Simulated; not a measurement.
Results of a calculation; reference values are marked as such.
Species: Tl2+. Configuration: [Xe] 4f14 5d10 6s1. Level of theory: Dirac Kohn-Sham, revPBE, spin-unpolarised, spherical densities, finite nucleus; Fermi nuclear charge, rms radius 5.4759 fm (a radial shooting solver on a logarithmic mesh with Libxc functionals).

Radial electron density D(r) = 4 pi r^2 rho(r):

r (bohr)  D(r) (e/bohr)
0.00334           57.57
0.004527          77.60
0.006184          98.39
0.008381          113.7
0.01136           118.5
0.01552           111.9
0.02103           104.7
0.0285            113.5
0.03894           139.6
0.05277           151.2
0.07152           130.8
0.09771           121.5
0.1324            141.6
0.1795            119.7
0.2452            80.32
0.3323            92.78
0.4539            77.30
0.6152            37.92
0.8338            24.86
1.139             17.67
1.544             8.519
2.092             2.975
2.858            0.6995
3.874           0.09795
5.25           0.005633

D(r) has 4 maxima, at r = 0.0110, 0.0503, 0.139, 0.360 bohr, and minima at 0.0215, 0.0895, 0.255 bohr, inside which lie 2.03, 11.03, 30.04 electrons.

Time and hardware: the calculation behind this took 0.21 s (wall time) on one thread (processor not recorded).
